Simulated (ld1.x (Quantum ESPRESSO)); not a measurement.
## polonium: one change to a TM semilocal potential, before and after

```
Element                 : polonium (Po)
Generator               : ld1.x (Quantum ESPRESSO) 7.5
Type                    : norm-conserving Troullier–Martins (semilocal form)
Functional              : PBEsol
Relativity              : non-relativistic
Frozen core             : [Xe] 4f14
Valence charge          : 16
Reference configuration : 5d10 6s2 6p3 (charge +1)
Partial waves           : 6s (bound): rc 1.75 bohr; 6p (bound): rc 2.45 bohr; 5d (bound): rc 1.10 bohr
Local potential         : the d channel
Core correction         : none
```

Change: functional PBE.

Cutoffs: the cutoffs (Ry, on a coarse ladder) from which the occupation-weighted sum of valence levels, in a spherical-Bessel basis at the reference potential, stays within 10 and 1 mRy of its value at 400 Ry; they do not see the model core or the augmentation charge, which bear on the density cutoff. Errors are all-electron minus pseudo energies relative to the spin-unpolarised reference configuration.

Question: Predict the effect on cutoff, ghosts and configuration errors.

Answer: The potential gets neither clearly harder nor softer (100 Ry and 160 Ry → 100 Ry and 160 Ry); of the 7 tests that both files solve, the error grows in 4 and shrinks in 1 by more than 15 % and 0.3 meV (median size 3.2 → 4.2 meV); neither file shows a bound ghost. A semilocal file is local in each channel, so a ghost entry of none says nothing of the separable form that plane-wave codes build from it.

| quantity | base | changed |
| --- | --- | --- |
| cutoff, loose | 100 Ry | 100 Ry |
| cutoff, tight | 160 Ry | 160 Ry |
| bound ghosts | none | none |
| error for 5d10 6s2 6p4, meV [ΔE -9.33 → -9.30 eV] | +1.9 | +2.3 |
| error for 5d10 6s2 6p2, meV [ΔE 16.97 → 16.91 eV] | +3.2 | +4.2 |
| error for 5d10 6s2 6p1, meV [ΔE 42.23 → 42.11 eV] | +14 | +22 |
| error for 5d10 6s0 6p6, meV [ΔE 5.84 → 5.82 eV] | -15 | -13 |
| error for 5d10 6s1 6p4, meV [ΔE 8.00 → 7.98 eV] | -2.0 | -1.5 |
| error for 5d10 6s2 6p4.3, meV [ΔE -10.77 → -10.74 eV] | +2.9 | +3.4 |
| error for 5d9 6s2 6p5, meV [ΔE 24.45 → 24.53 eV] | -235 | -237 |
| s: phases at 2.65 bohr within 0.05 rad from the reference energy up to (Ry; the scan ends near 5) | 1.1 | 1.2 |
| p: phases at 2.65 bohr within 0.05 rad from the reference energy up to (Ry; the scan ends near 5) | 2.6 | 2.6 |
| d: phases at 2.65 bohr within 0.05 rad from the reference energy up to (Ry; the scan ends near 5) | to the end of the scan | to the end of the scan |

Run times: of two timed runs behind this, the shorter needed 1 s of wall time and the longer 2.5 s, on one thread (processor not recorded).
